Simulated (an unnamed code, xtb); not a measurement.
One start, two levels: C2H9FSi2 (intended: SMILES CC[SiH2][SiH2]F), all coordinates scaled by 0.85.

```xyz
14

C      0.2253    -1.3225     1.3606
C      0.5341    -0.6128     0.3234
Si    -0.6387     0.4003    -0.0408
Si    -0.1378     1.4149    -1.5640
F      1.0614     2.1449    -1.2756
H     -0.5535    -1.8295     1.1920
H      0.0810    -0.7652     2.1092
H      0.9329    -1.9149     1.5584
H      1.3199    -0.1203     0.4990
H      0.6879    -1.1804    -0.4148
H     -0.8408     1.1694     0.9233
H     -1.6817    -0.2407    -0.2922
H     -1.0548     2.2137    -1.8522
H      0.0650     0.6433    -2.5260
```
Charge 0, spin multiplicity 1.

With GFN2-xTB in xtb 6.7.1 the first stationary point (minimum) lies 316.8 kcal/mol below the start; the intended bonds are there; point group Cs.

**Question.** What does PBE0/def2-TZVP, restricted in the unnamed code give from the same start?

**Answer.** The same connectivity: the first stationary point (minimum) lies 256.8 kcal/mol below the start; the intended bonds are there; point group C1.
Bonds (Å): C1–C2 1.527, C1–H6 1.093, C1–H7 1.093, C1–H8 1.093, C2–Si3 1.883, C2–H9 1.095, C2–H10 1.095, Si3–Si4 2.346, Si3–H11 1.491, Si3–H12 1.493, Si4–F5 1.611, Si4–H13 1.487, Si4–H14 1.488; angles (°): C2–C1–H6 111.5, C2–C1–H7 111.4, C2–C1–H8 111.3, H6–C1–H7 107.4, H6–C1–H8 107.5, H7–C1–H8 107.5, C1–C2–Si3 113.6, C1–C2–H9 110.5, C1–C2–H10 110.5, Si3–C2–H9 108.0, Si3–C2–H10 108.1, H9–C2–H10 106.0, C2–Si3–Si4 112.7, C2–Si3–H11 110.3 (the first ones only).  Bonds are judged by distance (1.2 times the sum of covalent radii, 1.32 for bridging hydrogen, 1.5 where pieces are held stiffly; atoms across a flat four-ring of two O, N, S or halogen bridges, and doubly bridged s-block atoms, are not joined).
